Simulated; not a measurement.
The numbers below are computed, except where a source is named.
All-electron atom: Cm in [Rn] 5f7 6d1 7s2. Level of theory: scalar-relativistic Kohn-Sham, LB94 model potential, spin-polarised, spherical densities, finite nucleus; open shells are filled with parallel spins first (spin-orbit coupling, left out, can overturn this in heavy ions); Fermi nuclear charge, rms radius 5.8153 fm (a radial shooting solver on a logarithmic mesh with Libxc functionals).

Normalised radial functions P(r) = r R(r), r in bohr:

```
   r/bohr * 7s up (the largest magnitude, 0.597, reaches the edge; | marks zero)
 0.002198                             | *
 0.003027                             | *
 0.004168                             | *
  0.00574                             | *
 0.007905                             | *
  0.01089                             |*
  0.01499                             *
  0.02065                           * |
  0.02821                          *  |
  0.03884                          *  |
  0.05349                            *|
  0.07367                             |  *
   0.1014                             |    *
   0.1397                             | *
   0.1924                        *    |
   0.2649                        *    |
    0.362                             |  *
   0.4985                             |        *
   0.6865                             *
   0.9453                 *           |
    1.302                   *         |
    1.793                             |       *
    2.469                             |                       *
      3.4                             |                          *
    4.645                             |                  *
    6.397                             |       *
    8.809                             | *
    12.13                             *
```

7s up: eigenvalue -8.258 eV, 6 radial nodes at r = 0.0142, 0.0589, 0.152, 0.331, 0.694, 1.58 bohr, <r> = 3.56 bohr, 90 % of the charge inside 5.21 bohr.

The calculation behind this took 4.3 s (wall time) on one thread (processor not recorded).
